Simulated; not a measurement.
Results of a calculation; reference values are marked as such.
Dispersion coefficients C6 (hartree bohr^6) between ground-configuration atoms and ions, from the Casimir-Polder integral (3/pi) of alpha_A(iw) alpha_B(iw). Level of theory: scalar-relativistic Kohn-Sham, LB94 model potential, spin-polarised, spherical densities, finite nucleus; open shells are filled with parallel spins first (spin-orbit coupling, left out, can overturn this in heavy ions); Fermi nuclear charge, rms radius of each element as measured or else 0.836 A^(1/3) + 0.57 fm (a radial shooting solver on a logarithmic mesh with Libxc functionals). Response by self-consistent Sternheimer equations with the Hartree and adiabatic LDA kernel, the relativistic mass of each level held fixed and spin-orbit coupling left out. For heavy and open-shell atoms this level of theory can miss by tens of per cent.

C6      I+    Au+     Sg      F    Hf+    Sb+     Ne    Mg+
I+   166.7
Au+  122.6  93.25
Sg   315.7  226.3  624.9
F    38.13  29.30  69.32  9.256
Hf+  246.4  174.8  495.2  53.23  394.6
Sb+  173.9  126.4  335.6  39.04  263.7  182.9
Ne   30.18  23.59  54.18  7.487  41.39  30.72  6.110
Mg+  115.6  79.33  244.8  23.69  198.2  126.5  18.08  104.9

Static polarisabilities (bohr^3): I+ ([Kr] 4d10 5s2 5p4) 19.58, Au+ ([Xe] 4f14 5d10) 12.61, Sg ([Rn] 5f14 6d4 7s2) 50.82, F ([He] 2s2 2p5) 3.543, Hf+ ([Xe] 4f14 5d1 6s2) 42.59, Sb+ ([Kr] 4d10 5s2 5p2) 23.02, Ne ([Ne]) 2.594, Mg+ ([Ne] 3s1) 27.13. The combination rule 2 Ca Cb / ((alpha_b/alpha_a) Ca + (alpha_a/alpha_b) Cb) gives 50.37 for Ne-Sg, against 54.18 from the integral.

Cost: 8 timed runs behind this took 0.54 to 4.6 s of wall time each (median 2.4 s), on one thread (processor not recorded).
